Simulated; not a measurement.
Cs4+, configuration [Kr] 4d10 5s2 5p2 5d1 (not the ground configuration).

Method: scalar-relativistic Kohn-Sham, SOGGA, spin-polarised, spherical densities, finite nucleus; open shells are filled with parallel spins first (spin-orbit coupling, left out, can overturn this in heavy ions); Fermi nuclear charge, rms radius 4.8041 fm; computed with a radial shooting solver on a logarithmic mesh with Libxc functionals.

Energy parts (hartree):
part                       energy
total                  -7778.5302
kinetic                 8194.9003
electron-nucleus      -18742.2544
Hartree                 2955.8523
exchange-correlation    -187.0285

Orbitals (lengths in bohr, moments of r in powers of bohr):
orbital,occ.,eigenvalue (hartree),<1/r>,<r^4>
1s up,1,-1316.609,59.37,2.248e-06
1s down,1,-1316.604,59.37,2.248e-06
2s up,1,-207.9753,13.64,0.0003782
2s down,1,-207.9713,13.64,0.0003782
2p up,3,-186.7838,13.00,0.0002745
2p down,3,-186.7787,13.00,0.0002745
3s up,1,-44.57577,4.915,0.01587
3s down,1,-44.57093,4.915,0.01586
3p up,3,-37.75435,4.667,0.01661
3p down,3,-37.74893,4.667,0.01660
3d up,5,-27.73011,4.423,0.01418
3d down,5,-27.72443,4.423,0.01417
4s up,1,-9.76983,2.020,0.4325
4s down,1,-9.75811,2.020,0.4312
4p up,3,-7.58514,1.858,0.5795
4p down,3,-7.57286,1.859,0.5753
4d up,5,-4.40090,1.591,1.068
4d down,5,-4.38349,1.596,1.038
5s up,1,-2.52453,0.8059,12.60
5s down,1,-2.42190,0.8172,12.33
5p up,2,-1.96609,0.7079,20.53
5p down,0,-1.85341,0.7135,20.70
5d up,1,-1.21803,0.5489,57.05
5d down,0,-1.10964,0.5376,62.74

The highest occupied level is 5d up at -33.144 eV. The configuration is held as typed, so some empty levels lie below it. The spin density at the nucleus is -5.333 e/bohr^3 (1s -0.578, 2s 0.007, 3s 0.041, 4s 0.345, 5s -5.147). The electron density at the nucleus is 3.061e+05 e/bohr^3 (large components only).

The calculation behind this took 0.29 s of wall time on one thread (processor not recorded).
